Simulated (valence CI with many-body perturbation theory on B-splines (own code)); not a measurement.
Results of a calculation; reference values are marked as such.
**Sm²³⁺: what the settings do**

Method: valence CI with perturbative core correlation (CI+MBPT): three valence electrons over a frozen Dirac-Fock core [Kr], radial functions for each j: 6 s, 6 p, 5 d, 5 f, 1 g, with the one-electron correlation potential Σ1 (screened to all orders), the two-electron term Σ2, the three-electron term Σ3, Breit, model QED; selected single and double excitations, second order for the rest, scaled by the run's own slope (own B-spline code, finite nucleus).

No measured levels were compared; by estimate terms of the open shell hold to 2 to 4 % of their energy, and close levels can change places. Only levels of the ground parity were solved; by the run's estimate the other parity begins above the list, which can be wrong where configurations are misplaced.

The reference run has the lowest level (4d3/2^3) J=3/2 and an ionisation energy of 742.634 eV. Its largest variational space holds 2585 state functions.

Levels are named by their leading jj configuration (3d3/2^4 stands for four electrons in 3d with j = 3/2), which in mixed levels can hold well under half, so a name can repeat and another be missing. Letters in brackets count levels of one name in rising energy.

Changed runs:
A. selection threshold (hartree) 2e-08 → 2e-07
B. factor on the speed of light 1 → 10; QED terms on → off
C. lowest core n in screening and Σ2 2 → 4
D. Davidson tolerance 2e-05 → 0.03 (bad on purpose)

Excitation energies of the reference run in cm⁻¹, and shifts in cm⁻¹:

```
                    Level  Reference     A       B       C  D
(4d3/2^2 4d5/2) J=5/2 [a]      35479     0  -35303     -39  0
    (4d3/2^2 4d5/2) J=3/2      53733     0  -24514    +193  0
    (4d3/2^2 4d5/2) J=7/2      54015     0  -53594     +43  0
    (4d3/2^2 4d5/2) J=9/2      60192     0            +132  0
    (4d3/2^2 4d5/2) J=1/2      62873     0  -33753    +279  0
(4d3/2 4d5/2^2) J=7/2 [a]      95627     0  -61870     +63  0
(4d3/2^2 4d5/2) J=5/2 [b]      95839  +0.1  -66435    +389  0
    (4d3/2 4d5/2^2) J=9/2     101280     0            +121  0
(4d3/2 4d5/2^2) J=3/2 [a]     113066     0            +168  0
    (4d3/2 4d5/2^2) J=1/2     118794     0  -74594    +192  0
   (4d3/2 4d5/2^2) J=11/2     124212  +0.1  -79772    +324  0
(4d3/2 4d5/2^2) J=5/2 [a]     131954  +0.2  -83779    +468  0
   Ionisation energy (eV)    742.634     0  +0.885  +0.049  0
```

A blank means that the level has no clear partner in that run.

No effect on these energies: D.

Timing: 5 timed runs behind this took 14 to 32 s of wall time each (median 27 s), on one thread of Intel Xeon 6975P-C (Granite Rapids). The hosts were shared with other jobs, which can slow a run.
